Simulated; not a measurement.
Reactions of CH₆InN, SMILES `N[CH2][InH2]`.

Isolated molecules relaxed with PBE0-D4/def2-TZVP; ΔE leaves out vibrations. CCSD(T)/CBS adds triple-zeta CCSD(T) − MP2 to the extrapolated MP2 energy (def2 sets, frozen cores). This one scheme is used for every species. Functionals use def2-TZVPP. def2 core potentials past Kr. For Ge, In outer-core shells are correlated without core-valence functions, which leaves a few kJ/mol of doubt a bond. Scalar relativity is left out up to krypton. One conformer a species, not always the lowest. Close contacts that the SMILES don't draw, and that count in the energies: In···O 2.48 Å in `OC[CH2][InH2]`; S···B 2.08 Å in `B[SiH](F)S`; S···B 2.09 Å in `B[SiH](F)[S][InH2]`.

```tsv
reaction	CCSD(T)/CBS(def2) (kJ/mol)
`N[CH2][InH2]` + H₂ → `[InH3]` + CH₃NH₂	?
`N[CH2][InH2]` + `CCO` → `OC[CH2][InH2]` + CH₃NH₂	-37
`N[CH2][InH2]` + `B[SiH](F)S` → `B[SiH](F)[S][InH2]` + CH₃NH₂	-181
`N[CH2][InH2]` + `NB1CO1` → `[InH2][B]1CO1` + `NCN`	114
`N[CH2][InH2]` + `N#C[S][GeH3]` → `N#[C][InH2]` + `NC[S][GeH3]`	-81
```

**Question.** Fill in the missing values. (Estimate.)

**Answer.** Computed: `N[CH2][InH2]` + H₂ → `[InH3]` + CH₃NH₂: -47.3 kJ/mol.

Largest T1 diagnostic: 0.016, for `[InH2][B]1CO1`.

Wall times of runs on species here (2 to 11 atoms): PBE0-D4/def2-TZVPP single point (14 runs), 0.05 to 4.8 s each; PBE0-D4/def2-TZVP vibrational analysis (14 runs), 0.15 s to 3.6 min each. They ran on 2 to 4 threads of various AMD EPYC, Arm Neoverse and Intel Xeon processors (where recorded). Some hosts were shared, and the program was a development build.
